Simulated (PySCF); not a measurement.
C4H3F. Atoms are numbered in the order given.

```xyz
8

C      0.4148    -2.2182     0.0000
C     -0.1884    -1.1646     0.0000
C     -0.9238     0.0515     0.0000
C     -0.3751     1.2751     0.0000
F      0.9388     1.4752     0.0000
H      0.9556    -3.1454     0.0000
H     -2.0172     0.0008     0.0000
H     -0.9518     2.2042     0.0000
```

The structure is a stationary point at B3LYP-D3(BJ)/def2-SVP. The structure was generated by enumeration; whether it is a known compound was not checked.

Level of theory: PBE/def2-TZVP in PySCF.

ESP charges are fitted to the potential on shells at 1.4 to 2.0 van der Waals radii. Atomic charges (e):

```
atom  meta-Löwdin  Löwdin  ESP fit  Mulliken    IAO
----  -----------  ------  -------  --------  -----
C1          -0.20   -0.08    -0.60     -0.11  -0.23
C2          -0.03   -0.10     0.35     -0.02  -0.02
C3          -0.19   -0.19    -0.47     -0.24  -0.23
C4           0.17   -0.27     0.14      0.09   0.16
F5          -0.22    0.22    -0.11     -0.13  -0.23
H6           0.18    0.13     0.34      0.17   0.20
H7           0.15    0.17     0.21      0.14   0.19
H8           0.13    0.13     0.12      0.11   0.16
```

Problem. Give the Mayer and Wiberg (Löwdin basis) orders of the bonds. (Estimate from the structure and the level; the computed values follow.)

Solution. 
```
bond   Mayer  Wiberg
-----  -----  ------
C1–C2   2.60    2.88
C2–C3   1.31    1.38
C3–C4   1.76    1.97
C4–F5   1.14    1.81
C1–H6   1.00    0.92
C3–H7   0.92    0.79
C4–H8   0.98    0.87
```
